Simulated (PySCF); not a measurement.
Compound: N-methylpyrrolidin-2-one, C5H9NO.
Cartesian coordinates in Å at the PBE0-D3(BJ)/def2-TZVP level; atoms count from 1:
```
atom  x, y, z in Å
C1     2.0976   -0.2004    0.2992
N2     0.6812   -0.1428    0.0961
C3     0.0601    0.8597   -0.7331
C4    -1.3989    0.4021   -0.8065
C5    -1.5929   -0.4012    0.4736
C6    -0.1974   -0.8663    0.8429
O7     0.0982   -1.7047    1.6663
H8     2.4781    0.7371    0.7203
H9     2.6210   -0.3927   -0.6425
H10    2.3019   -1.0114    0.9979
H11    0.1567    1.8570   -0.2804
H12    0.5365    0.8998   -1.7171
H13   -1.5328   -0.2442   -1.6764
H14   -2.0876    1.2406   -0.9064
H15   -1.9582    0.2169    1.2999
H16   -2.2674   -1.2513    0.3795
```

NICS is the negative of the GIAO shielding at a point without a nucleus: at the ring centre (0) and 1 Å above and below it (1); zz is the component along the ring normal. Level: GIAO B97-2/pcSseg-2 (PySCF, non-relativistic, gas phase) on the PBE0-D3(BJ)/def2-TZVP geometry, one conformer.

Ring bond lengths (Å): N2–C3 1.442, C3–C4 1.531, C4–C5 1.524, C5–C6 1.517, C6–N2 1.361.

What do the NICS probes read (ppm)?

| ring | type | NICS(0) | NICS(1), two faces | NICS(1)zz, two faces | rms pucker (Å) | centre to ring atoms, mean (Å) |
| --- | --- | --- | --- | --- | --- | --- |
| N2–C3–C4–C5–C6 | 5-membered ring with N; formal bonds all single | -4.9 | -2.2 / -2.8 | -2.1 / -3.0 | 0.12 | 1.25 |

What do they say, and how far can they be read as aromaticity?

- N2–C3–C4–C5–C6: mean NICS(1)zz -2.5 ppm, near zero. C3, C4, C5 have four or more neighbours; no verdict on aromaticity is drawn.

What field does 1 T along the ring normal induce along that normal at the second NICS(1) probe listed for ring N2–C3–C4–C5–C6, 1 Å off the ring?

NICSzz × B0 = -3.0 ppm × 1 T = -3 μT, against the applied field.

How do the values depend on the level or the medium?

```tsv
level	NICS(0), N2–C3–C4–C5–C6	mean NICS(1)zz, N2–C3–C4–C5–C6
B97-2/pcSseg-2, gas	-4.9	-2.5
KT3/pcSseg-2, gas	-5.0	-2.5
PBE0/pcSseg-2, gas	-4.9	-2.5
wB97X-D/pcSseg-2, gas	-4.8	-2.5
WP04/pcSseg-2, IEF-PCM chloroform	-4.8	-2.3
wB97X-D/pcSseg-2, IEF-PCM chloroform	-4.8	-2.5
```

The geometry is the same throughout; the continuum's cavity takes Bondi-type radii × 1.2.

Wall times with 16 atoms in the input: B97-2/pcSseg-2 NMR shielding, 56 s; WP04/pcSseg-2 NMR shielding, 58 s; PBE0/pcSseg-2 NMR shielding, 65 s; wB97X-D/pcSseg-2 NMR shielding (2 runs), 74 to 75 s each; KT3/pcSseg-2 NMR shielding, 83 s. They ran on one thread of Arm Neoverse V2. Each time covers all that its run computed. The hosts were shared with other jobs, which can slow a run.
